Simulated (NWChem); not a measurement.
```
                 SMILES  formula       geometry optimised at
-  --------------------  -------  --------------------------
A               C=C(F)F   C2H2F2  B3LYP/6-31G* (spherical d)
B  [O]=[V]([F])([F])[F]     VOF3         PBE-D3(BJ)/def2-SVP
C          C1(=O)CCCCC1   C6H10O  B3LYP/6-31G* (spherical d)
D              [Be]=[O]      BeO               PBE0/def2-SVP
```

### Question
Rank by vertical ionisation energy (ΔSCF), lowest first, as NWChem gives it at PBE/def2-SVP. Flexible species stand in one conformer each, which need not be the lowest.

### Answer
C (8.68 eV), A (10.25 eV), D (10.50 eV), B (13.15 eV)
